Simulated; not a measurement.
```yaml
crystal:
  periodic: [false, false, false]
  atoms:
    - {symbol: O, position_ang: [0.594269, -2.603163, 0.097374]}
    - {symbol: C, position_ang: [0.529791, -1.399769, 0.204488]}
    - {symbol: N, position_ang: [0.242143, -0.129863, 0.407133]}
    - {symbol: B, position_ang: [-0.314611, 0.916810, -0.120856]}
    - {symbol: Cl, position_ang: [-1.194648, 1.144611, -1.299310]}
    - {symbol: Cl, position_ang: [0.210171, 2.260303, 0.711924]}
basis:
  gaussian: {orbitals: ANO-RCC-VTZP, fitting: {mean_field: cc-pVTZ-jkfit}, nuclear_model: gaussian}
hamiltonian: {xc: {name: HSE06}}
relax: {f_tol: 0.001, max_steps: 2}
output: {forces: true}
```

```sh
$ dft run in.yaml --threads 4 --pin off --events-out ev --progress --plain --max-ram 10444MiB
```

Shortened log:

```
Functional definition: HSE06
558 factors; integrals over basis functions are off by at most 3.3e-1 eV
558 factors; integrals over basis functions are off by at most 3.4e-7 eV
mean field evaluation 1: about -30357.6552 eV, gradient 6.3e1 eV
mean field evaluation 2: about -30332.4203 eV, gradient 1.2e2 eV
mean field evaluation 4: about -30364.3757 eV, gradient 1.6e1 eV
mean field evaluation 8: about -30364.8119 eV, gradient 2.1e-1 eV
mean field evaluation 16: about -30364.8120 eV, gradient 1.7e-5 eV
mean field -30364.81197900 eV, -1115.8862582195 hartree, gradient 1.7e-5 eV, S^2 0.000000; 0 other end points of the search recorded, 0 dependent functions left out
reference -30364.81204252 eV, -1115.8862605537 hartree; 30, 30 occupied and 158, 158 virtual orbitals, 558 factors
relax step   1: F+E_penalty+E_count = -30364.81197900 eV  Δ(F+E_penalty+E_count) = +0.000e0 eV  max|allowed force component| = 1.372e1 eV/Å  Δτ_max = 0.0000 Å  (28 SCF iters, accepted)
558 factors; integrals over basis functions are off by at most 3.3e-1 eV
558 factors; integrals over basis functions are off by at most 3.3e-7 eV
mean field -30366.96382295 eV, -1115.9653370259 hartree, gradient 2.9e-5 eV, S^2 0.000000; 0 other end points of the search recorded, 0 dependent functions left out
reference -30366.96388714 eV, -1115.9653393850 hartree; 30, 30 occupied and 158, 158 virtual orbitals, 558 factors
relax step   2: F+E_penalty+E_count = -30366.96382295 eV  Δ(F+E_penalty+E_count) = -2.152e0 eV  max|allowed force component| = 4.160e0 eV/Å  Δτ_max = 0.1232 Å  (31 SCF iters, accepted)
Error: geometry relaxation did not converge after 2 steps: max|allowed force component| = 4.16e0 eV/Å (threshold 1.0e-3). Raise `relax.max_steps` over both its present limit and 2, loosen `relax.f_tol`, or start from a geometry closer to equilibrium. Where this run's directory can be resumed (`checkpoint.write`), a resume goes on for up to `relax.max_steps` more
```

Task: Something in this input is off. What?

Result: The relaxation is allowed too few steps for its threshold. The calculation stopped without meeting its thresholds.

HSE06 is defined as in plane-wave codes.

The run that failed lasted 8 s of wall time on 4 threads of Arm Neoverse V2. The host was shared, and the program was a development build.
